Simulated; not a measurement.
All-electron atom: Ar III in [Ne] 3s2 3p4.

Method: scalar-relativistic Kohn-Sham, PBE, spin-polarised, spherical densities, finite nucleus; open shells are filled with parallel spins first; Fermi nuclear charge, rms radius 3.4274 fm; computed with a radial shooting solver on a logarithmic mesh with Libxc functionals.

Energy parts (eV):
| part | energy |
|---|---|
| total | -14357.576 |
| kinetic | 14434.386 |
| electron-nucleus | -33813.654 |
| Hartree | 5837.683 |
| exchange-correlation | -815.990 |

Orbitals (lengths in bohr, moments of r in powers of bohr; <r^-3> diverges for s and p1/2):
1s up: occ. 1; eigenvalue (eV) -3151.272
1s down: occ. 1; eigenvalue (eV) -3150.818
2s up: occ. 1; eigenvalue (eV) -327.0589
2s down: occ. 1; eigenvalue (eV) -326.6555
2p up: occ. 3; eigenvalue (eV) -260.1404; <r^-3> 127.1
2p down: occ. 3; eigenvalue (eV) -259.5602; <r^-3> 127.0
3s up: occ. 1; eigenvalue (eV) -51.6607
3s down: occ. 1; eigenvalue (eV) -49.0309
3p up: occ. 3; eigenvalue (eV) -36.4684; <r^-3> 12.82
3p down: occ. 1; eigenvalue (eV) -33.9825; <r^-3> 12.60

The highest occupied level is 3p down at -33.982 eV. The density falls to 0.001 e/bohr^3 at r = 3.18 bohr. The electron density at the nucleus is 4358 e/bohr^3 (large components only). For comparison, the ionisation energy in NIST's Atomic Spectra Database is 40.74 eV (semi-empirical). In exact Kohn-Sham theory the highest level is minus the ionisation energy, but local and semilocal functionals leave it too shallow, through self-interaction and a potential that decays too fast; potentials with the right tail come closer. Spin moment in Bohr magnetons: 2. The spin density at the nucleus is -0.1358 e/bohr^3 (1s -0.3612, 2s 0.1537, 3s 0.0716).

Timing: the run behind this took 0.12 s (wall time) on one thread of Intel Xeon Platinum 8375C. The host was shared with other jobs, which can slow a run.
